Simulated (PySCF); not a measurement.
## AtH₃, singlet: molecular constants

All numbers come from PySCF, PBE0, basis At def2-TZVP with ECP60, H def2-TZVP (scalar-relativistic core potentials, no spin–orbit coupling, density fitting).

The structure is a minimum.

Z-matrix (Å, degrees; charge 0 multiplicity 1):
```
At
H  1 1.7069
H  1 1.9465 2 81.18
H  1 1.9465 2 81.18 3 180.00
```

| Quantity | Value |
| --- | --- |
| Point group | C2v |
| Bond lengths | At–H 1.707 Å, At–H 1.947 Å (×2) |
| Bond angles | H–At–H 81.2° (×2), H–At–H 162.4° |
| Enthalpy at 298.15 K above 0 K | 10.55 kJ/mol |
| Heat capacity Cp at 298.15 K | 42.0 J/(mol K) |
| Atomisation energy without zero-point energy | 410 kJ/mol |
| Dipole moment | 0.44 D |
| Zero-point energy | 44.4 kJ/mol |
| Entropy at 298.15 K and 1 bar | 244.0 J/(mol K) |
| Rotational constants | 5.455, 2.26, 1.598 cm⁻¹ |
| Rotational symmetry number | 2 |
| Highest occupied level | -6.01 eV |
| Lowest empty level | -1.61 eV |
| Principal polarisabilities | 27.8, 36.0, 80.6 bohr³ |
| Principal quadrupole moments (Buckingham, traceless) about the centre of mass | -9.77, 1.63, 8.14 D Å |

Harmonic modes (masses in u: At 209.987, H 1.008):
```tsv
symmetry	ω (cm⁻¹)	IR (km/mol)	type
b1	728	56.2	bend
a1	773	106	bend
b2	993	28.4	bend
b2	1296	2097	stretch
a1	1531	0.0	stretch
a1	2094	1.7	stretch
```

In C2v the vibrations span b1 + 3a1 + 2b2. Here b1 is antisymmetric to the molecular plane and b2 lies in it.

Charges (e):
```tsv
atom	Mulliken	Löwdin	polar tensor	Mayer order to At1
At1	0.28	0.37	1.00	–
H2	0.14	0.03	-0.06	0.91
H3,4	-0.21	-0.20	-0.47	0.68
```

Mulliken populations on At1 (electrons outside its core potential): s 3.96, p 10.48, d 10.25, f 0.03.

Counting electrons, astatine keeps 4 of its valence electrons outside its bonds, so the VSEPR class is AX3E2 and the expected shape is T-shaped (C2v), as computed.

Spin–orbit coupling, left out here, can matter for elements this heavy.

The final relaxation and frequency run took roughly 40 core-seconds on a shared host.
